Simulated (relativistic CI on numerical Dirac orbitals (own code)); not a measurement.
## Ts¹⁰⁰⁺: q coefficients and field-shift factors

These numbers are calculated, not measured: Dirac-Coulomb-Breit CI, KLI orbitals optimised for each configuration, derivatives by finite differences, unscaled Slater integrals, QED left out (own radial code, finite nucleus).

Configuration list (outside the closed core [Ne]): 3s2.3p5, 3s2.3p4.3d, 3s.3p6, 3s2.3p3.3d2, 3s.3p5.3d, 3p5.3d2, 3s.3p4.3d2, 3p6.3d. Levels of other configurations are missing.

With x = (α/α₀)² − 1 an excitation energy changes as ω = ω₀ + qx; K = 2q/ω₀ is the relative enhancement. Terms are leading LS components, so labels can repeat. The field-shift factor is F = δν/δ⟨r²⟩ for the transition from the lowest level.

Lowest level 3s2.3p5 2P°_3/2.

```
               Level  ω₀ (cm⁻¹)   q (cm⁻¹)  F (GHz/fm²)
   3s2.3p4.3d 2D_3/2    3561752     474700         1560
   3s2.3p4.3d 4D_5/2    3659050     457900         1580
   3s2.3p4.3d 2F_7/2    3661973     424400         1590
   3s2.3p4.3d 4P_1/2    3676020     479600         1520
   3s2.3p4.3d 2D_3/2    3995709     490700         1650
 3s2.3p3.3d2 4F°_3/2    7319312     982800         3270
 3s2.3p3.3d2 2G°_7/2    7405808     936300         3290
 3s2.3p3.3d2 2F°_5/2    7411334     964400         3250
 3s2.3p3.3d2 4D°_1/2    7427845     986500         3210
 3s2.3p3.3d2 2P°_3/2    7820398  1.035e+06         3310
   3s2.3p4.3d 2F_7/2    8790052   5.98e+06         3700
   3s2.3p4.3d 4F_9/2    8805778  5.962e+06         3760
   3s2.3p4.3d 2P_1/2    8971123  6.033e+06         3500
   3s2.3p4.3d 2D_5/2    9255195  6.034e+06         3760
   3s2.3p4.3d 2P_3/2    9361598  6.047e+06         3770
   3s2.3p4.3d 2D_5/2    9424175  6.049e+06         3690
 3s2.3p3.3d2 4G°_9/2   12478127  6.449e+06         5400
 3s2.3p3.3d2 4F°_7/2   12564692  6.474e+06         5380
3s2.3p3.3d2 2H°_11/2   12723258   6.42e+06         5430
 3s2.3p3.3d2 2F°_5/2   12749315  6.506e+06         5340
 3s2.3p3.3d2 4D°_3/2   12754037  6.526e+06         5300
 3s2.3p3.3d2 4P°_1/2   12764467  6.527e+06         5320
 3s2.3p3.3d2 4D°_5/2   12768832  6.531e+06         5400
```

At this charge energies of transitions that change n are usually good to better than 1 %, and those within a shell (Δn = 0) to a few per cent.

Task: Which transition from the lowest level has the largest |K|?

Result: 3s2.3p4.3d 2F_7/2 at 8790052 cm⁻¹, K = 1.36.
